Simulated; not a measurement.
Correlation energies of CH3ClGeZn, SMILES `Cl[CH]1[Zn][GeH2]1` by basis set

```xyz
7

Cl   -1.5702    1.5446    0.6083
C    -0.6584    0.5277   -0.4846
Zn   -0.7051   -1.2173   -1.5015
Ge    0.8175   -0.6729    0.2923
H    -0.1979    1.1828   -1.2354
H     0.2129   -1.4010    1.5176
H     2.1011    0.0362    0.8034
```

The species carries charge 0 and has multiplicity 1. For Zn the d shell is correlated and the shells below it are frozen. Correlated methods include outer-core shells of Ge, which these sets cover unevenly. Scalar relativity is left out up to krypton. The geometry is a stationary point of PBE0-D4/def2-TZVP. Frozen core, restricted reference.

```tsv
basis	HF (Eh)	MP2 corr.	CCSD corr.	(T)	CCSD(T) total
def2-SVP	-4351.47853	?	?	-0.02972	?
def2-TZVPP	?	?	-1.10539	-0.04836	?
def2-QZVPP	-4352.29021	-1.45688	–	–	–
```

Question: Fill in the withheld values. (An estimate is asked.)

Answer: the program gave: def2-SVP MP2 corr.: -0.81284; def2-SVP CCSD corr.: -0.81639; def2-SVP CCSD(T) total: -4352.32464; def2-TZVPP HF (Eh): -4352.19249; def2-TZVPP MP2 corr.: -1.12697; def2-TZVPP CCSD(T) total: -4353.34624.

Wall times of runs on this molecule (7 atoms): PBE0-D4/def2-SVP single point, 1.4 s; PBE0-D4/def2-TZVPP single point, 3.5 s; PBE0-D4/def2-QZVPP single point, 10 s; PBE0-D4/def2-TZVP relaxation, 33 s; PBE0-D4/def2-TZVP vibrational analysis, 1.8 min. They ran on 4 threads (processor not recorded). The program was a development build.
